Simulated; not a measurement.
One change: `O[SiH](O)C[SiH](O)Cl` becomes `O[Si@H](Cl)C[Si@@H](O)F`.

PBE0-D4/def2-TZVP geometries, multiplicity 1. Each molecule was computed in one conformer, which needn't be the lowest.

| property | `O[SiH](O)C[SiH](O)Cl` |
| --- | --- |
| LUMO energy (B3LYP/def2-TZVPP) / eV | -0.05 |
| HOMO–LUMO gap (ωB97M-V/def2-TZVPP) / eV | 12.49 |
| HOMO–LUMO gap (PBE0/def2-TZVPP) / eV | 8.78 |
| size of the dipole moment (PBE/def2-TZVPP) / D | 1.85 |
| LUMO energy (PBE/def2-TZVPP) / eV | -0.61 |
| LUMO energy (ωB97M-V/def2-TZVPP) / eV | 1.77 |

Question: What does the change do to each property? (Best estimate.)

Answer: the program gave:
```tsv
property	`O[Si@H](Cl)C[Si@@H](O)F`	shift
LUMO energy (B3LYP/def2-TZVPP) / eV	0.04	0.09
HOMO–LUMO gap (ωB97M-V/def2-TZVPP) / eV	12.75	0.26
HOMO–LUMO gap (PBE0/def2-TZVPP) / eV	9.04	0.26
size of the dipole moment (PBE/def2-TZVPP) / D	2.85	1.00
LUMO energy (PBE/def2-TZVPP) / eV	-0.51	0.10
LUMO energy (ωB97M-V/def2-TZVPP) / eV	1.86	0.09
```

With PBE0 the HOMO falls by 0.15 eV and the LUMO rises by 0.11 eV, so the gap widens by about 0.26 eV. PBE moves the HOMO by -0.13 eV and ωB97M-V by -0.17 eV. Dipoles are sizes alone; their direction can turn.

B3LYP here is the variant with VWN-RPA as its local correlation; programs differ in this.

Positive LUMOs are unbound, so they and the gaps depend on the basis.

Wall-clock times of runs on species here (13 to 14 atoms): PBE0-D4/def2-TZVPP single point (2 runs), 6.5 to 9.5 s each; wB97M-V/def2-TZVPP single point (2 runs), 6.5 to 18 s each; PBE0-D4/def2-TZVP relaxation (2 runs), 25 to 84 s each. They ran on one NVIDIA H100 GPU, with 2 threads of AMD EPYC 7R13. The hosts and some GPUs were shared, so the times are rough. The program was a development build.
